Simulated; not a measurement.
Program: an electronic-structure code.

Input file:

```yaml
crystal:
  periodic: [false, false, false]
  atoms:
    - { symbol: "N", position_ang: [-0.203265, 1.347809, -0.801917] }
    - { symbol: Si, position_ang: [0.561782, 0.000438, -0.091786] }
    - { symbol: F, position_ang: [1.494396, -0.863589, -1.093512] }
    - { symbol: P, position_ang: [-1.070535, -1.409451, 0.539501] }
    - { symbol: H, position_ang: [-0.964617, 1.243181, -1.45927] }
    - { symbol: H, position_ang: [0.284906, 2.221896, -0.943182] }
    - { symbol: H, position_ang: [1.476319, 0.522606, 0.950123] }
    - { symbol: H, position_ang: [-0.181896, -2.367678, 1.107287] }
    - { symbol: H, position_ang: [-1.308489, -0.741611, 1.775756] }
basis:
  gaussian: { orbitals: def2-mTZVP }
hamiltonian:
  xc: r2scan
neb:
  order_check: false
  images: 5
  f_tol: 0.05
  max_iterations: 8
  final_atoms:
    - { symbol: "N", position_ang: [-0.20400791, 1.34704268, -0.80199054] }
    - { symbol: Si, position_ang: [0.56298609, 0.00133852, -0.090597] }
    - { symbol: F, position_ang: [1.49571886, -0.86288457, -1.09210828] }
    - { symbol: P, position_ang: [-1.07101938, -1.40679237, 0.53947819] }
    - { symbol: H, position_ang: [0.28308544, 2.22149157, -0.94450045] }
    - { symbol: H, position_ang: [-0.9644544, 1.24043766, -1.46007137] }
    - { symbol: H, position_ang: [1.47703777, 0.52450059, 0.95132744] }
    - { symbol: H, position_ang: [-0.18488434, -2.36951574, 1.10340428] }
    - { symbol: H, position_ang: [-1.30586113, -0.74201734, 1.77805773] }
  initial_path:
    images:
      - { positions_ang: [[-0.203265, 1.347809, -0.801917], [0.561782, 0.000438, -0.091786], [1.494396, -0.863589, -1.093512], [-1.070535, -1.409451, 0.539501], [-0.964617, 1.243181, -1.45927], [0.284906, 2.221896, -0.943182], [1.476319, 0.522606, 0.950123], [-0.181896, -2.367678, 1.107287], [-1.308489, -0.741611, 1.775756]] }
      - { positions_ang: [[-0.16406262, 1.36598588, -0.75091245], [0.57117936, 0.00937349, -0.09075085], [1.42776672, -0.79097104, -1.17749495], [-1.04717648, -1.34410903, 0.55355095], [-0.52403462, 1.38710954, -1.49451247], [-0.17676524, 1.89621869, -0.93974042], [1.5006359, 0.46515483, 0.97282633], [-0.20712644, -2.33836987, 1.09628283], [-1.29181558, -0.69679149, 1.81375103]] }
      - { positions_ang: [[-0.12486025, 1.38416277, -0.6999079], [0.58057672, 0.01830898, -0.0897157], [1.36113745, -0.71835307, -1.26147789], [-1.02381796, -1.27876706, 0.5676009], [-0.08345225, 1.53103808, -1.52975493], [-0.63843647, 1.57054137, -0.93629884], [1.5249528, 0.40770365, 0.99552965], [-0.23235688, -2.30906174, 1.08527866], [-1.27514216, -0.65197198, 1.85174605]] }
      - { positions_ang: [[-0.08565787, 1.40233965, -0.64890334], [0.58997408, 0.02724447, -0.08868055], [1.29450817, -0.64573511, -1.34546084], [-1.00045943, -1.21342509, 0.58165085], [0.35713013, 1.67496662, -1.5649974], [-1.10010771, 1.24486406, -0.93285725], [1.5492697, 0.35025248, 1.01823298], [-0.25758732, -2.2797536, 1.07427448], [-1.25846875, -0.60715248, 1.88974108]] }
      - { positions_ang: [[-0.12510789, 1.38390733, -0.69993241], [0.58097808, 0.01860915, -0.08931937], [1.3615784, -0.71811826, -1.26100998], [-1.02397942, -1.27788085, 0.5675933], [0.33244857, 1.8571416, -1.35816508], [-1.05488994, 1.24338859, -1.10859529], [1.52519239, 0.40833518, 0.99593113], [-0.23335299, -2.30967432, 1.08398442], [-1.27426621, -0.65210743, 1.85251329]] }
      - { positions_ang: [[-0.1645579, 1.365475, -0.75096148], [0.57198208, 0.00997383, -0.08995818], [1.42864863, -0.79050141, -1.17655913], [-1.0474994, -1.34233661, 0.55353574], [0.307767, 2.03931659, -1.15133276], [-1.00967217, 1.24191313, -1.28433333], [1.50111508, 0.46641788, 0.97362928], [-0.20911867, -2.33959503, 1.09369435], [-1.29006367, -0.69706239, 1.81528551]] }
      - { positions_ang: [[-0.20400791, 1.34704268, -0.80199054], [0.56298609, 0.00133852, -0.090597], [1.49571886, -0.86288457, -1.09210828], [-1.07101938, -1.40679237, 0.53947819], [0.28308544, 2.22149157, -0.94450045], [-0.9644544, 1.24043766, -1.46007137], [1.47703777, 0.52450059, 0.95132744], [-0.18488434, -2.36951574, 1.10340428], [-1.30586113, -0.74201734, 1.77805773]] }
  spring: -5.0
```

Launched with:

```bash
$ dft run input.yaml --threads 2 --pin off --max-ram 3072MiB --backend cpu --events-out ev --progress --plain --runs-dir out
```

**Question.** Does this input run?

**Answer.** The program refused the input.

```
Error: invalid value for `neb.spring`: must be finite and > 0; got -5 eV/Å²
```

The r2SCAN/def2-mTZVP path search behind this (9 atoms in its input) lasted 0.02 s of wall time on 2 threads of AMD EPYC 9R45 (Zen 5). The host was shared, so the time is rough. The program was a development build.
